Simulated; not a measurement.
Basis-set extrapolation for C$_{5}$H$_{9}$BO$_{4}$, SMILES `CC1=CC(C)=[O+][B-](O)(O)O1` (PBE0-D4/def2-TZVP geometry, frozen core). Multiplicity 1, RHF reference.

|  | def2-TZVPP | def2-QZVPP |
| --- | --- | --- |
| HF | -519.100932 | -519.124128 |
| MP2 correlation | -1.850725 | -1.985535 |
| CCSD(T) correlation | -1.970425 | not run |

Energies in hartree. Use E(X) = E(∞) + A·exp(−7.88·√X) for Hartree–Fock and E(X) = E(∞) + B·X^(−2.97) for correlation, with X = 3 and 4, and add CCSD(T) minus MP2 of the smaller set to the MP2 limit.

Q: What is the CCSD(T) energy at the basis-set limit?

A: HF limit: -519.124128 + (-0.023196) × 0.13774 = -519.12732. MP2 limit: -1.985535 + (-0.134810) × 0.74074 = -2.08539. Higher-order term: -1.970425 − (-1.850725) = -0.11970. Total: -521.33241 hartree, 163.8 kcal/mol below CCSD(T)/def2-TZVPP.

Wall-clock times of runs on this molecule (19 atoms): PBE0-D4/def2-QZVPP single point, 10 s; PBE0-D4/def2-TZVP relaxation, 55 s. They ran on one NVIDIA H100 GPU, with 5 threads of AMD EPYC 7R13. The hosts and some GPUs were shared, and the program was a development build.
